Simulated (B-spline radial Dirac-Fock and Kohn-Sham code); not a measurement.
**Scattering functions of Lr⁸⁹⁺**

System: lawrencium as Lr⁸⁹⁺, [Ne] 3s2 3p2.

The run's input, task.json:

```json
{"items": [{
  "Z": 103,
  "q": 89,
  "cfg": [[1, 0, 2], [2, 0, 2], [2, 1, 6], [3, 0, 2], [3, 1, 2]],
  "A": 266,
  "rrms": 5.9465,
  "do": ["scatter"],
  "s": [0.0, 0.05, 0.1, 0.15, 0.2, 0.25, 0.3, 0.35, 0.4, 0.45, 0.5, 0.6, 0.7, 0.8, 0.9, 1.0, 1.1, 1.2, 1.4, 1.6, 1.8, 2.0, 2.5, 3.0, 3.5, 4.0, 5.0, 6.0],
  "pz": [0, 0.1, 0.15, 0.21, 0.31, 0.44, 0.64, 0.93, 1.3, 2.0, 2.8, 4.1, 6.0, 8.7, 13.0, 18.0, 26.0, 38.0, 56.0, 81.0, 120.0],
  "hv_scatter": [1000, 2000, 5000, 8047.8, 10000, 17479.3, 200000, 1000000]
}]}
```

Command: `python xray_run.py task.json out`

These are calculated numbers from a radial B-spline solver; the model is Dirac-Fock orbitals of the configuration average with a finite nucleus. f₀ is the Fourier transform of the spherical electron density, S the Waller-Hartree incoherent function, and s = sin θ/λ. The electron scattering factor follows from the Mott-Bethe formula f_e = 0.023934 Å⁻¹·(Z − f₀)/s².

| s (Å⁻¹) | f₀ | S | f_e (Å) |
| --- | --- | --- | --- |
| 0 | 14.000 | 0.000 | – |
| 0.05 | 13.998 | 0.002 | 852.065 |
| 0.1 | 13.994 | 0.008 | 213.028 |
| 0.15 | 13.986 | 0.019 | 94.687 |
| 0.2 | 13.975 | 0.033 | 53.268 |
| 0.25 | 13.961 | 0.052 | 34.097 |
| 0.3 | 13.944 | 0.075 | 23.683 |
| 0.35 | 13.924 | 0.102 | 17.404 |
| 0.4 | 13.901 | 0.133 | 13.328 |
| 0.45 | 13.875 | 0.167 | 10.534 |
| 0.5 | 13.846 | 0.206 | 8.535 |
| 0.6 | 13.779 | 0.294 | 5.932 |
| 0.7 | 13.701 | 0.396 | 4.362 |
| 0.8 | 13.611 | 0.512 | 3.343 |
| 0.9 | 13.512 | 0.640 | 2.644 |
| 1 | 13.402 | 0.780 | 2.144 |
| 1.1 | 13.283 | 0.929 | 1.775 |
| 1.2 | 13.155 | 1.088 | 1.493 |
| 1.4 | 12.875 | 1.428 | 1.101 |
| 1.6 | 12.567 | 1.791 | 0.845 |
| 1.8 | 12.235 | 2.168 | 0.670 |
| 2 | 11.887 | 2.550 | 0.545 |
| 2.5 | 10.974 | 3.489 | 0.352 |
| 3 | 10.058 | 4.349 | 0.247 |
| 3.5 | 9.194 | 5.103 | 0.183 |
| 4 | 8.415 | 5.755 | 0.141 |
| 5 | 7.141 | 6.834 | 0.092 |
| 6 | 6.184 | 7.732 | 0.064 |

f₀ starts at the number of electrons, 14, and has fallen to half at s ≈ 5.15 Å⁻¹. The sum of ⟨r²⟩ over the electrons is 0.08470 bohr². For an ion f_e diverges as s goes to zero, because of the net charge.
